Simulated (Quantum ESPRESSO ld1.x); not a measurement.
Values are calculated unless marked as measured or tabulated.
The francium ion Fr3+, configuration [Hg] 6p4 (the NIST ground configuration). Code: ld1.x of Quantum ESPRESSO 7.5. Model: non-relativistic Kohn-Sham, LDA (Slater exchange, VWN5 correlation), spin-polarised, spherical densities, point nucleus; open shells are filled with parallel spins first; relativity is left out, which matters for an element this heavy.

Unscreened Slater integrals over Kohn-Sham orbitals (hartree). They are taken over the spin-up orbitals. Empty in this configuration: 6d.

F0(6p,6p): 0.42340
F2(6p,6p): 0.23384
F0(6p,6s): 0.44568
G1(6p,6s): 0.30590
F0(6p,5d): 0.51655
F2(6p,5d): 0.16688
G1(6p,5d): 0.048408
G3(6p,5d): 0.046826
F0(6p,6d): 0.35831
F2(6p,6d): 0.18205
G1(6p,6d): 0.20739
G3(6p,6d): 0.13170
F0(6s,6s): 0.47345
F0(6s,5d): 0.56753
G2(6s,5d): 0.071404
F0(6s,6d): 0.36949
G2(6s,6d): 0.13514
F0(5d,5d): 0.88215
F2(5d,5d): 0.46761
F4(5d,5d): 0.31695
F0(5d,6d): 0.40420
F2(5d,6d): 0.096128
F4(5d,6d): 0.042477
G0(5d,6d): 0.018992
G2(5d,6d): 0.024847
G4(5d,6d): 0.021133
F0(6d,6d): 0.32031
F2(6d,6d): 0.17539
F4(6d,6d): 0.11937

Derived for the open shells (J is the average intra-shell exchange parameter used in DFT+U). 6p: J = F2/5 = 0.04677 hartree.

The run behind this took 0.63 s of wall time on one thread (processor not recorded).
